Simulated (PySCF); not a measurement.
PySCF job for H8N2Si2, SMILES [SiH2](N)[SiH2]N, PBE/def2-TZVP. Geometry optimised at PBE0-D3(BJ)/def2-SVP. One conformer was computed; it need not be the lowest.

```python
import numpy as np
from pyscf import gto, scf, dft, lo
from pyscf.data import radii
from pyscf.prop.polarizability import rks as pol

mol = gto.M(
    atom='''
    Si    1.09886740   -0.30820398   -0.65740971
    N     1.65597645    0.94509153    0.40160365
    Si   -1.05394912   -0.69865374    0.18463894
    N    -1.65186407    0.90890637    0.54038796
    H     1.98564396   -1.51319914   -0.59176502
    H     1.02332737    0.05855672   -2.11790833
    H     0.93643392    1.53576786    0.80833089
    H     2.52230478    1.44800365    0.25086832
    H    -1.90013143   -1.52527417   -0.74505757
    H    -1.00891075   -1.42661148    1.49058937
    H    -1.77269868    1.54650952   -0.24100569
    H    -2.44361179    0.99426990    1.17079755
    ''',
    basis='def2-TZVP',
    charge=0,
    spin=0,
    max_memory=1600,
    verbose=4,
)
mf = dft.RKS(mol, xc='pbe').density_fit(auxbasis='def2-universal-jkfit')
mf.grids.level = 3
mf.conv_tol = 1e-10
mf.max_cycle = 100
mf.kernel()
mf.analyze()

# [left out here: the lines that compute and print the populations, bond orders and multipoles]
```

It prints:

```
[...]
MO #102 energy= 1.48099646081373   occ= 0
MO #103 energy= 1.49731408755499   occ= 0
MO #104 energy= 1.50610540705181   occ= 0
MO #105 energy= 1.53567090284634   occ= 0
MO #106 energy= 1.56660170855983   occ= 0
MO #107 energy= 1.57143988349004   occ= 0
MO #108 energy= 1.59542565949257   occ= 0
MO #109 energy= 1.62415881829451   occ= 0
MO #110 energy= 1.63921924566521   occ= 0
MO #111 energy= 1.66793614078217   occ= 0
MO #112 energy= 1.7902905871592    occ= 0
MO #113 energy= 1.81292670345997   occ= 0
MO #114 energy= 1.81786533279968   occ= 0
MO #115 energy= 1.84035925369767   occ= 0
MO #116 energy= 1.84673231742421   occ= 0
MO #117 energy= 1.87220403117427   occ= 0
MO #118 energy= 1.87714555375885   occ= 0
MO #119 energy= 1.89528333007492   occ= 0
MO #120 energy= 1.91199709344796   occ= 0
MO #121 energy= 1.92997883755822   occ= 0
MO #122 energy= 1.9374892829278    occ= 0
MO #123 energy= 1.95937300797201   occ= 0
MO #124 energy= 1.98220328927914   occ= 0
MO #125 energy= 2.0180807637847    occ= 0
MO #126 energy= 2.04360224939716   occ= 0
MO #127 energy= 2.17452643735211   occ= 0
MO #128 energy= 2.18639914734648   occ= 0
MO #129 energy= 2.20691712086707   occ= 0
MO #130 energy= 2.22772372580035   occ= 0
MO #131 energy= 2.28777481583419   occ= 0
MO #132 energy= 2.32767530701251   occ= 0
MO #133 energy= 2.34233303791426   occ= 0
MO #134 energy= 2.35110696092658   occ= 0
MO #135 energy= 2.37018222599736   occ= 0
MO #136 energy= 2.39314561059345   occ= 0
MO #137 energy= 2.4321914617766    occ= 0
MO #138 energy= 2.46670604263086   occ= 0
MO #139 energy= 2.50471265089898   occ= 0
MO #140 energy= 2.55089880940511   occ= 0
MO #141 energy= 2.55826616863127   occ= 0
MO #142 energy= 2.63631739236618   occ= 0
MO #143 energy= 2.73516111925056   occ= 0
MO #144 energy= 2.76742489474647   occ= 0
MO #145 energy= 2.80228561994598   occ= 0
MO #146 energy= 2.82995596095623   occ= 0
MO #147 energy= 3.06018220566847   occ= 0
MO #148 energy= 3.07287602469075   occ= 0
MO #149 energy= 3.15149297216915   occ= 0
MO #150 energy= 3.19656360456371   occ= 0
MO #151 energy= 3.97241021271039   occ= 0
MO #152 energy= 4.00673844637488   occ= 0
MO #153 energy= 4.02052494061471   occ= 0
MO #154 energy= 4.02615621485428   occ= 0
MO #155 energy= 4.16465969862821   occ= 0
MO #156 energy= 4.1823374662258    occ= 0
MO #157 energy= 4.2166263004497    occ= 0
MO #158 energy= 4.22959972216385   occ= 0
MO #159 energy= 4.29845237852062   occ= 0
MO #160 energy= 4.34228689831417   occ= 0
MO #161 energy= 4.58275257264344   occ= 0
MO #162 energy= 4.61006165863676   occ= 0
MO #163 energy= 4.61576832052854   occ= 0
MO #164 energy= 4.6451513235965    occ= 0
MO #165 energy= 4.72269711085617   occ= 0
MO #166 energy= 4.73964985650668   occ= 0
MO #167 energy= 4.86442445710129   occ= 0
MO #168 energy= 4.90658667173343   occ= 0
MO #169 energy= 4.92001276243634   occ= 0
MO #170 energy= 4.94546719877594   occ= 0
MO #171 energy= 5.18957005625138   occ= 0
MO #172 energy= 5.21708616670082   occ= 0
MO #173 energy= 5.53228148755801   occ= 0
MO #174 energy= 5.58710690643375   occ= 0
MO #175 energy= 6.04160269718967   occ= 0
MO #176 energy= 6.06128283779136   occ= 0
MO #177 energy= 6.16659942033374   occ= 0
MO #178 energy= 6.27313203497461   occ= 0
MO #179 energy= 6.42730995412826   occ= 0
MO #180 energy= 6.45921793597984   occ= 0
MO #181 energy= 10.8146931902325   occ= 0
MO #182 energy= 10.9259880530837   occ= 0
MO #183 energy= 31.3786209641606   occ= 0
MO #184 energy= 31.3824397132051   occ= 0
 ** Mulliken pop on meta-lowdin orthogonal AOs  **
 ** Mulliken pop  **
pop of  0 Si 1s           1.99998
pop of  0 Si 2s           1.99957
pop of  0 Si 3s           1.07933
pop of  0 Si 4s           0.00288
pop of  0 Si 5s           0.00030
pop of  0 Si 2px          1.99979
pop of  0 Si 2py          1.99979
pop of  0 Si 2pz          1.99979
pop of  0 Si 3px          0.86155
pop of  0 Si 3py          0.73664
pop of  0 Si 3pz          0.79847
pop of  0 Si 4px          0.00671
pop of  0 Si 4py          0.00749
pop of  0 Si 4pz          0.00862
pop of  0 Si 5px          0.00039
pop of  0 Si 5py          0.00085
pop of  0 Si 5pz          0.00064
pop of  0 Si 6px          0.00006
pop of  0 Si 6py          0.00013
pop of  0 Si 6pz          0.00011
pop of  0 Si 3dxy         0.00503
pop of  0 Si 3dyz         0.00602
pop of  0 Si 3dz^2        0.01500
pop of  0 Si 3dxz         0.00526
pop of  0 Si 3dx2-y2      0.01018
pop of  0 Si 4dxy         0.00219
pop of  0 Si 4dyz         0.00100
pop of  0 Si 4dz^2        0.00240
pop of  0 Si 4dxz         0.00069
pop of  0 Si 4dx2-y2      0.00066
pop of  0 Si 4f-3         0.00026
pop of  0 Si 4f-2         0.00040
pop of  0 Si 4f-1         0.00057
pop of  0 Si 4f+0         0.00121
pop of  0 Si 4f+1         0.00010
pop of  0 Si 4f+2         0.00010
pop of  0 Si 4f+3         0.00078
pop of  1 N 1s            1.99989
pop of  1 N 2s            1.33035
pop of  1 N 3s            0.00206
pop of  1 N 4s            0.00177
pop of  1 N 5s            0.00011
pop of  1 N 2px           1.27367
pop of  1 N 2py           1.44512
pop of  1 N 2pz           1.61802
pop of  1 N 3px           0.00327
pop of  1 N 3py           0.00827
pop of  1 N 3pz           0.01961
pop of  1 N 4px           0.00091
pop of  1 N 4py           0.00070
pop of  1 N 4pz           0.00137
pop of  1 N 3dxy          0.00150
pop of  1 N 3dyz          0.00235
pop of  1 N 3dz^2         0.00125
pop of  1 N 3dxz          0.00088
pop of  1 N 3dx2-y2       0.00018
pop of  1 N 4dxy          0.00019
pop of  1 N 4dyz          0.00036
pop of  1 N 4dz^2         0.00012
pop of  1 N 4dxz          0.00016
pop of  1 N 4dx2-y2       0.00008
pop of  1 N 4f-3          0.00046
pop of  1 N 4f-2          0.00054
pop of  1 N 4f-1          0.00035
pop of  1 N 4f+0          0.00022
pop of  1 N 4f+1          0.00015
pop of  1 N 4f+2          0.00019
pop of  1 N 4f+3          0.00009
pop of  2 Si 1s           1.99998
pop of  2 Si 2s           1.99957
pop of  2 Si 3s           1.08902
pop of  2 Si 4s           0.00286
pop of  2 Si 5s           0.00028
pop of  2 Si 2px          1.99979
pop of  2 Si 2py          1.99978
pop of  2 Si 2pz          1.99979
pop of  2 Si 3px          0.86863
pop of  2 Si 3py          0.64306
pop of  2 Si 3pz          0.87705
pop of  2 Si 4px          0.00754
pop of  2 Si 4py          0.00763
pop of  2 Si 4pz          0.00715
pop of  2 Si 5px          0.00029
pop of  2 Si 5py          0.00105
pop of  2 Si 5pz          0.00045
pop of  2 Si 6px          0.00006
pop of  2 Si 6py          0.00016
pop of  2 Si 6pz          0.00007
pop of  2 Si 3dxy         0.00902
pop of  2 Si 3dyz         0.00955
pop of  2 Si 3dz^2        0.00484
pop of  2 Si 3dxz         0.00492
pop of  2 Si 3dx2-y2      0.01112
pop of  2 Si 4dxy         0.00144
pop of  2 Si 4dyz         0.00230
pop of  2 Si 4dz^2        0.00110
pop of  2 Si 4dxz         0.00130
pop of  2 Si 4dx2-y2      0.00101
pop of  2 Si 4f-3         0.00021
pop of  2 Si 4f-2         0.00058
pop of  2 Si 4f-1         0.00057
pop of  2 Si 4f+0         0.00041
pop of  2 Si 4f+1         0.00027
pop of  2 Si 4f+2         0.00052
pop of  2 Si 4f+3         0.00071
pop of  3 N 1s            1.99989
pop of  3 N 2s            1.35507
pop of  3 N 3s            0.00290
pop of  3 N 4s            0.00166
pop of  3 N 5s            0.00012
pop of  3 N 2px           1.53588
pop of  3 N 2py           1.40162
pop of  3 N 2pz           1.37380
pop of  3 N 3px           0.01459
pop of  3 N 3py           0.00692
pop of  3 N 3pz           0.00850
pop of  3 N 4px           0.00075
pop of  3 N 4py           0.00097
pop of  3 N 4pz           0.00073
pop of  3 N 3dxy          0.00107
pop of  3 N 3dyz          0.00109
pop of  3 N 3dz^2         0.00094
pop of  3 N 3dxz          0.00183
pop of  3 N 3dx2-y2       0.00155
pop of  3 N 4dxy          0.00017
pop of  3 N 4dyz          0.00017
pop of  3 N 4dz^2         0.00009
pop of  3 N 4dxz          0.00014
pop of  3 N 4dx2-y2       0.00018
pop of  3 N 4f-3          0.00015
pop of  3 N 4f-2          0.00017
pop of  3 N 4f-1          0.00033
pop of  3 N 4f+0          0.00008
pop of  3 N 4f+1          0.00020
pop of  3 N 4f+2          0.00064
pop of  3 N 4f+3          0.00025
pop of  4 H 1s            1.08368
pop of  4 H 2s            0.00311
pop of  4 H 3s            0.00120
pop of  4 H 2px           0.00146
pop of  4 H 2py           0.00200
pop of  4 H 2pz           0.00005
pop of  5 H 1s            1.10897
pop of  5 H 2s            0.00335
pop of  5 H 3s            0.00199
pop of  5 H 2px           0.00006
pop of  5 H 2py           0.00046
pop of  5 H 2pz           0.00316
pop of  6 H 1s            0.74877
pop of  6 H 2s            0.00673
pop of  6 H 3s            0.00422
pop of  6 H 2px           0.00057
pop of  6 H 2py           0.00066
pop of  6 H 2pz           0.00138
pop of  7 H 1s            0.75581
pop of  7 H 2s            0.00501
pop of  7 H 3s            0.00400
pop of  7 H 2px           0.00053
pop of  7 H 2py           0.00063
pop of  7 H 2pz           0.00120
pop of  8 H 1s            1.10214
pop of  8 H 2s            0.00350
pop of  8 H 3s            0.00187
pop of  8 H 2px           0.00138
pop of  8 H 2py           0.00094
pop of  8 H 2pz           0.00138
pop of  9 H 1s            1.07396
pop of  9 H 2s            0.00301
pop of  9 H 3s            0.00055
pop of  9 H 2px           0.00006
pop of  9 H 2py           0.00072
pop of  9 H 2pz           0.00237
pop of  10 H 1s           0.75702
pop of  10 H 2s           0.00492
pop of  10 H 3s           0.00391
pop of  10 H 2px          0.00096
pop of  10 H 2py          0.00079
pop of  10 H 2pz          0.00078
pop of  11 H 1s           0.75366
pop of  11 H 2s           0.00504
pop of  11 H 3s           0.00395
pop of  11 H 2px          0.00108
pop of  11 H 2py          0.00057
pop of  11 H 2pz          0.00077
 [note: PySCF takes these on meta-Lowdin orbitals]
 ** Mulliken atomic charges  **
charge of    0Si =      0.44503
charge of    1N =     -0.71421
charge of    2Si =      0.44593
charge of    3N =     -0.71244
charge of    4H =     -0.09150
charge of    5H =     -0.11798
charge of    6H =      0.23767
charge of    7H =      0.23283
charge of    8H =     -0.11122
charge of    9H =     -0.08066
charge of   10H =      0.23162
charge of   11H =      0.23493
Dipole moment(X, Y, Z, Debye): -0.92394,  1.84651, -0.01217
Mulliken charges [ 0.2062 -0.5721  0.2083 -0.5994 -0.0351 -0.0552  0.2377  0.2206 -0.0477
 -0.0257  0.2314  0.231 ] spin [0. 0. 0. 0. 0. 0. 0. 0. 0. 0. 0. 0.]
lowdin charges [ 0.0375 -0.273   0.0561 -0.2883 -0.033  -0.0451  0.1563  0.1499 -0.0438
 -0.0275  0.1557  0.155 ] spin [0. 0. 0. 0. 0. 0. 0. 0. 0. 0. 0. 0.]
meta_lowdin charges [ 0.445  -0.7142  0.4459 -0.7124 -0.0915 -0.118   0.2377  0.2328 -0.1112
 -0.0807  0.2316  0.2349] spin [0. 0. 0. 0. 0. 0. 0. 0. 0. 0. 0. 0.]
IAO charges [ 0.5614 -0.8384  0.5603 -0.8346 -0.1197 -0.1488  0.2708  0.2654 -0.1413
 -0.1066  0.2643  0.2672] spin [0. 0. 0. 0. 0. 0. 0. 0. 0. 0. 0. 0.]
bond order Si1-N2: Mayer 1.184, Wiberg (Lowdin) 1.578
bond order Si1-Si3: Mayer 0.956, Wiberg (Lowdin) 1.085
bond order Si3-N4: Mayer 1.129, Wiberg (Lowdin) 1.527
bond order Si1-H5: Mayer 0.922, Wiberg (Lowdin) 0.933
bond order Si1-H6: Mayer 0.895, Wiberg (Lowdin) 0.929
bond order Si1-H7: Mayer 0.020, Wiberg (Lowdin) 0.105
bond order N2-H7: Mayer 0.902, Wiberg (Lowdin) 0.938
bond order N2-H8: Mayer 0.917, Wiberg (Lowdin) 0.960
bond order Si3-H9: Mayer 0.901, Wiberg (Lowdin) 0.935
bond order Si3-H10: Mayer 0.936, Wiberg (Lowdin) 0.928
bond order N4-H11: Mayer 0.917, Wiberg (Lowdin) 0.956
bond order N4-H12: Mayer 0.917, Wiberg (Lowdin) 0.956
dipole / D [-0.9239  1.8465 -0.0122] traceless quadrupole (Buckingham) / D A [[ 4.5473 -0.6361 -2.3536]
 [-0.6361  0.9833 -0.039 ]
 [-2.3536 -0.039  -5.5306]]
ESP charges [ 0.3922 -0.8705  0.3132 -0.8498 -0.0926 -0.1178  0.3209  0.3754 -0.1171
 -0.0548  0.3428  0.3581]
Isotropic polarizability 73.8867343622
Polarizability anisotropy 12.7750883588
 [note: PySCF takes this from the diagonal elements alone, so it depends on the axes; the off-diagonal elements (xy 3.25, xz -5.50, yz 2.61 bohr^3) make the rotation-invariant anisotropy larger]
```

The calculation finished and met its thresholds.
